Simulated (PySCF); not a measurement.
hexafluoroethane (C2F6), SMILES FC(F)(C(F)(F)F)F. Heavy atoms are numbered as in [F:1][C:2]([F:3])([F:4])[C:5]([F:6])([F:7])[F:8].

Geometry: PBE0-D3(BJ)/def2-SVP.

Computed with M06-2X/def2-TZVP (PySCF).

ESP charges are fitted to the potential on shells at 1.4 to 2.0 van der Waals radii. Atomic charges (e), one atom of each kind:

```csv
atom,IAO,ESP fit,Mulliken,meta-Löwdin
F1,-0.27,-0.10,-0.15,-0.26
C2,0.82,0.31,0.45,0.78
```

Q: Give the Mayer and Wiberg (Löwdin basis) orders of the bonds. (Estimate from the structure and the level; the computed values follow.)

A: 
```
bond   Mayer  Wiberg
-----  -----  ------
F1–C2   1.14    1.80
C2–F3   1.14    1.80
C2–F4   1.14    1.80
C2–C5   0.99    1.01
C5–F6   1.14    1.80
C5–F7   1.14    1.80
C5–F8   1.14    1.80
```
